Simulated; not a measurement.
Isolated molecules relaxed with PBE0-D4/def2-TZVP; ΔE leaves out vibrations. CCSD(T)/CBS is the MP2 limit (def2-TZVPP, def2-QZVPP) plus CCSD(T) − MP2 in def2-TZVPP, frozen cores. DFT in def2-TZVPP. B3LYP here is the variant with VWN-RPA as its local correlation; programs differ in this. Each species was taken in one conformer, which may not be the lowest.

Consider the cleavage of the Si–Si bond: `N[Si](N)(O)[SiH3]` + `NC(=O)S` → `O=C(S)N[SiH3]` + `N[SiH](N)O`.

(1) Is it downhill or uphill in electronic energy at CCSD(T)/CBS, and by how much? (Estimate.)

(2) What do these levels give: PBE-D4, r2SCAN-D4, PBE0-D4, B3LYP-D4, ωB97X-V, PBE, B3LYP, HF/def2-TZVPP, MP2/def2-TZVPP, MP2/def2-QZVPP, HF/CBS(def2), MP2/CBS(def2)? (Estimate.)

Largest T1 diagnostic among the species: 0.015.

Results:

(1) The calculation gave: Downhill: ΔE = -64.4 kJ/mol.

(2) Computed: PBE-D4 -38.5, r2SCAN-D4 -53.8, PBE0-D4 -45.4, B3LYP-D4 -56.9, ωB97X-V -58.2, PBE -39.5, B3LYP -58.4, HF/def2-TZVPP -77.7, MP2/def2-TZVPP -72.5, MP2/def2-QZVPP -72.8, HF/CBS(def2) -79.5, MP2/CBS(def2) -72.0 kJ/mol.

From PBE to PBE0 (25 % exact exchange), in def2-TZVPP and without D4, ΔE moves by −7.0 kJ/mol. In def2-TZVPP, CCSD(T) changes the Hartree–Fock value by +12.8 kJ/mol (the triples alone add +1.6 kJ/mol) and MP2 changes it by +5.2 kJ/mol.

Wall times of runs on species here (7 to 13 atoms): PBE-D4/def2-TZVPP single point (4 runs), 1.8 to 3.4 s each on 2 to 4 threads, plus one NVIDIA H100 GPU for one of the runs; PBE0-D4/def2-TZVP vibrational analysis (2 runs), 62 s to 2.7 min each on 2 threads. They ran on various AMD EPYC and Arm Neoverse processors (where recorded). Some hosts and some GPUs were shared, so the times are rough. The program was a development build.
